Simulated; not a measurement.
Reactions of CH₆BNSi, SMILES `B[SiH2]N=C`.

Calculated with an electronic-structure code (gas phase, PBE0-D4/def2-TZVP geometries, no zero-point term in ΔE). CBS: MP2 limit from def2 TZ/QZ plus the TZ coupled-cluster correction, frozen cores. This one scheme is used for every species. DFT in def2-TZVPP. Elements past krypton have def2 core potentials. For Ge, In outer-core shells are correlated without core-valence functions, which leaves a few kJ/mol of doubt a bond. Scalar relativity is left out up to krypton. Each species was taken in one conformer, which may not be the lowest. Close contacts that the SMILES don't draw, and that count in the energies: F···B 1.87 Å in `B[SiH2]C(B)F`; Si···N 2.39 Å in `B1NC[SiH2]1`.

| reaction | CCSD(T)/CBS(def2) (kJ/mol) |
| --- | --- |
| `B[SiH2]N=C` + `B[CH](F)[GeH3]` → `B[SiH2]C(B)F` + `C=[N][GeH3]` | 29 |
| `B[SiH2]N=C` → `[SiH3]N1BC1` | -126 |
| `B[SiH2]N=C` → `B1NC[SiH2]1` | ? |
| `B[SiH2]N=C` + `BO` → `BO[SiH2]B` + `C=N` | -47 |
| `B[SiH2]N=C` + `[SiH3]CS` → `B[SiH2][SiH3]` + `C=NCS` | 67 |
| `B[SiH2]N=C` + H–F → `B[SiH2]F` + `C=N` | -91 |
| `B[SiH2]N=C` + `N[SiH2][InH2]` → `B[SiH2][InH2]` + `C=N[SiH2]N` | -57 |
| `B[SiH2]N=C` + HCl → `C=N[SiH2]Cl` + BH₃ | -129 |
| `B[SiH2]N=C` + `C[SiH](N)[SiH2]N` → `B[SiH2][SiH](C)N` + `C=N[SiH2]N` | ? |
| `B[SiH2]N=C` + `N=[C](O)[GeH3]` → `B[SiH2]C(=N)O` + `C=[N][GeH3]` | ? |

(1) Fill in the missing values. (Best estimate.)

Largest T1 diagnostic: 0.015, for `B[SiH2][InH2]`.

Answers

(1) The program gave: `B[SiH2]N=C` → `B1NC[SiH2]1`: -140.5 kJ/mol; `B[SiH2]N=C` + `C[SiH](N)[SiH2]N` → `B[SiH2][SiH](C)N` + `C=N[SiH2]N`: -31.4 kJ/mol; `B[SiH2]N=C` + `N=[C](O)[GeH3]` → `B[SiH2]C(=N)O` + `C=[N][GeH3]`: +41.4 kJ/mol.

Wall-clock times of runs on species here (2 to 15 atoms): PBE0-D4/def2-TZVPP single point (24 runs), 0.15 to 3.6 s each on 2 to 4 threads, plus one NVIDIA H100 GPU for one of the runs; PBE0-D4/def2-TZVP vibrational analysis (18 runs), 1.2 s to 2.5 min each on 2 to 4 threads. They ran on various AMD EPYC, Arm Neoverse and Intel Xeon processors (where recorded). Some hosts and some GPUs were shared, so the times are rough. The program was a development build.
